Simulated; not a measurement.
Kr2+, 34 electrons, occupied as [Ar] 3d10 4s1.75 4p4 5p0.25 (fractional occupations, a model configuration). Calculated with a radial shooting solver on a logarithmic mesh with Libxc functionals: scalar-relativistic Kohn-Sham, HCTH/407, spin-unpolarised, spherical densities, finite nucleus; Fermi nuclear charge, rms radius 4.1884 fm.

Normalised radial functions P(r) = r R(r), r in bohr:

r              3s
0.004471   0.2243
0.005205   0.2524
0.006011   0.2811
0.006943   0.3113
0.008082   0.3445
0.009334   0.3763
0.01078    0.4074
0.01255    0.4380
0.01449    0.4628
0.01674    0.4812
0.01933    0.4904
0.0225     0.4863
0.02599    0.4655
0.03001    0.4243
0.03494    0.3547
0.04035    0.2610
0.0466     0.1391
0.05425   -0.0185
0.06266   -0.1899
0.07236   -0.3726
0.08357   -0.5515
0.09729   -0.7132
0.1124    -0.8150
0.1298    -0.8405
0.1511    -0.7603
0.1745    -0.5698
0.2015    -0.2712
0.2346     0.1356
0.2709     0.5625
0.3128     0.9708
0.3613     1.2994
0.4206     1.5050
0.4857     1.5404
0.561      1.4286
0.6531     1.1918
0.7542     0.9109
0.871      0.6309
1.014      0.3822
1.171      0.2118
1.352      0.1035
1.562      0.0439
1.818      0.0149
2.1        0.0045
2.425      0.0011
2.823      0.0002
3.261      0.0000
3.766      0.0000
4.384      0.0000
5.063      0.0000
5.847      0.0000
6.753      0.0000
7.861      0.0000
9.079      0.0000
10.48      0.0000
12.21      0.0000
14.1       0.0000

3s: eigenvalue -293.45 eV, 2 radial nodes at r = 0.0534, 0.224 bohr, <r> = 0.530 bohr, 90 % of the charge inside 0.787 bohr.

The run behind this took 0.19 s of wall time on one thread (processor not recorded).
